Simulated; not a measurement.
Results of a calculation; reference values are marked as such.
Mean orbital radii <r> (bohr) of the radon ion Rn8+, [Xe] 4f14 5d10, at several levels of relativity; Dirac values are averaged over j with weights 2j + 1. Spin-unpolarised spherical Kohn-Sham, LDA (Slater exchange, Perdew-Wang correlation), point nucleus unless stated (finite: rms radius 5.6915 fm), a radial shooting solver on a logarithmic mesh with Libxc functionals. A level marked "c x" has the speed of light scaled by that factor and shares open shells by 2j + 1; other Dirac levels either fill j = l - 1/2 first or share by 2j + 1.

shell	non-rel.	scalar-rel.	Dirac, 2j+1 shares, finite nucleus	Dirac, c x 0.75	change of magnitude, last against first (%)
3s	0.1850	0.1632	0.1627	0.1403	-24.19
3p	0.1758	0.1660	0.1647	0.1548	-11.93
3d	0.1528	0.1506	0.1506	0.1494	-2.18
4s	0.4005	0.3567	0.3567	0.3129	-21.87
4p	0.4016	0.3818	0.3799	0.3607	-10.18
4d	0.4018	0.3988	0.3990	0.3985	-0.82
4f	0.3989	0.4066	0.4071	0.4165	+4.41
5s	0.8548	0.7654	0.7665	0.6764	-20.87
5p	0.9010	0.8633	0.8601	0.8230	-8.66
5d	1.032	1.038	1.039	1.050	+1.74
6s (empty)	1.758	1.605	1.608	1.444	-17.85
6p (empty)	1.896	1.836	1.830	1.763	-6.99

Run times: 4 timed runs behind this needed 0.12 to 0.17 s of wall time each, on one thread (processor not recorded).
